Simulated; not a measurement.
The same path of CH3BrO2Si2 (9 atoms, charge 0, multiplicity 1) was run twice with different band settings. Lost on the way: Si5–H9. Made: O4–H9.

Method: RKS PBE0-D4/def2-SVP.

Relaxed end points:

```xyz
9
Properties=species:S:1:pos:R:3
O -2.218 -0.649 -0.598
C -1.095 -0.368 -0.321
Si 0.464 -1.216 0.562
O 1.280 0.219 0.169
Si 0.113 1.188 -0.555
Br -0.441 2.919 0.712
H 1.054 -2.394 -0.134
H 0.387 -1.442 2.031
H 0.544 1.697 -1.883
```

```xyz
9
Properties=species:S:1:pos:R:3
O -2.435 -0.718 -0.336
C -1.330 -0.270 -0.343
Si 0.388 -0.958 0.358
O 1.028 0.340 -0.641
Si -0.581 1.427 -1.126
Br -0.696 2.358 1.007
H 0.975 -2.229 -0.160
H 0.844 -0.744 1.761
H 1.897 0.747 -0.536
```

Common settings: movable images 5; spring 5.0 eV/Å²; start path through a guess of the saddle point; force threshold 0.03 eV/Å; iteration limit 60; end points relaxed.

| run | climbing image | optimiser |
| --- | --- | --- |
| 1 | yes | quadratic models (default) |
| 2 | from the first iteration | fire |

Task: What does each run give, and how far can it be trusted?

Result: Run 1: converged after 14 iterations, highest image 2.924 eV above the first end. Neighbouring images differ by up to 2.0 eV, so the band resolves the path poorly. A vibrational analysis at the climbing image gives one clearly imaginary mode, 1620i cm⁻¹: a first-order saddle point.
Run 2: not converged after 60 iterations, highest image 2.938 eV above the first end. The band didn't meet its force threshold, so its energies are provisional: the largest band force was still 0.09 eV/Å, and over the last iterations the top stayed at 2.94 eV.
The orbitals stay closed-shell, which can raise the energy where a bond breaks towards radicals; this wasn't checked here.

Cost: 5 timed runs behind this (1 unconverged or failed) lasted 34 s to 16 min of wall time each (median 2 min), on 2 threads of Intel Xeon Platinum 8488C (Sapphire Rapids). Among them: PBE0-D4/def2-SVP relaxation (2 runs, 9 atoms), 34 to 63 s each; PBE0-D4/def2-SVP vibrational analysis, 2 min; PBE0-D4/def2-SVP path search (9 atoms), 4.5 min. The times give a sense of scale, and aren't a controlled comparison. The hosts were shared, so the times are rough. The program was a development build.
